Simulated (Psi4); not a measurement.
BiI3, singlet, at a GFN2-xTB geometry (such geometries of metal compounds can be far from the true shape) (core potentials on Bi, I).

The Psi4 input:
```
memory 2 GB

molecule mol {
0 1
Bi   -0.003037   -0.013326    0.921176
I     0.412683   -2.360863   -0.513763
I     1.846815    1.546753   -0.452507
I    -2.254741    0.834978   -0.476327
}

set {
  basis def2-svpd
  reference rks
}

energy('revpbe')
print_variables()
```

Task: What does this run give for the nuclear repulsion energy, dipole moment, total energy, number of basis functions?

Result: 
nuclear repulsion energy: 566.3945 Eh
dipole moment: 2.43 D
total energy: -1108.074265 Ha
number of basis functions: 137

Task: Roughly what does it cost on one core?

Result: around 11 core-seconds (rough).
